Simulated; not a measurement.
Reaction (cleavage of the Ge–Al bond): `[CH3][GeH2][AlH][Cl]` + H–F → `[CH3][GeH2][F]` + `[AlH2][Cl]`

Computed with an electronic-structure code on PBE0-D4/def2-TZVP structures; ΔE is electronic, products minus reactants. CCSD(T)/CBS adds triple-zeta CCSD(T) − MP2 to the extrapolated MP2 energy (def2 sets, frozen cores). This one scheme is used for every species. Functionals use def2-TZVPP. For Ge outer-core shells are correlated without core-valence functions, which leaves a few kJ/mol of doubt a bond. Scalar relativity is left out up to krypton. Each species was taken in one conformer, which may not be the lowest.

Is it downhill or uphill in electronic energy at CCSD(T)/CBS, and by how much? (Best estimate.)

Computed: Downhill: ΔE = -31.8 kJ/mol.

What do these levels give: PBE-D4, ωB97M-V, B2PLYP, PBE, r2SCAN, HF/def2-TZVPP, CCSD/def2-TZVPP, CCSD(T)/def2-TZVPP, MP2/def2-QZVPP, SCS-MP2/def2-QZVPP, HF/CBS(def2), CCSD/CBS(def2)? (An estimate is asked.)

The program gave: PBE-D4 -23.9, ωB97M-V -43.6, B2PLYP -46.7, PBE -28.8, r2SCAN -40.7, HF/def2-TZVPP -70.2, CCSD/def2-TZVPP -39.1, CCSD(T)/def2-TZVPP -35.6, MP2/def2-QZVPP -35.6, SCS-MP2/def2-QZVPP -46.2, HF/CBS(def2) -73.5, CCSD/CBS(def2) -35.2 kJ/mol.

Largest T1 diagnostic among the species: 0.011.

The D4 term adds +7.8 kJ/mol with B3LYP and +4.7 kJ/mol with PBE0; it sums over pairs of atoms, weighted by their polarisabilities, and B3LYP, whose exchange is more repulsive, gets the larger term. In def2-TZVPP, CCSD(T) changes the Hartree–Fock value by +34.5 kJ/mol (the triples alone add +3.4 kJ/mol) and MP2 changes it by +33.4 kJ/mol.

B3LYP here is the variant with VWN-RPA as its local correlation; programs differ in this.

Wall-clock times of runs on species here (2 to 10 atoms): PBE-D4/def2-TZVPP single point (4 runs), 0.2 to 2.9 s each; CCSD(T)/def2-QZVPP single point (2 runs), 0.75 to 4.3 s each; wB97M-V/def2-TZVPP single point (4 runs), 0.55 to 13 s each; CCSD(T)/def2-TZVPP single point (4 runs), 0.25 to 99 s each. They ran on 2 to 4 threads of Arm Neoverse V1 or Intel Xeon Platinum 8259CL (where recorded). Some hosts were shared, and the program was a development build.
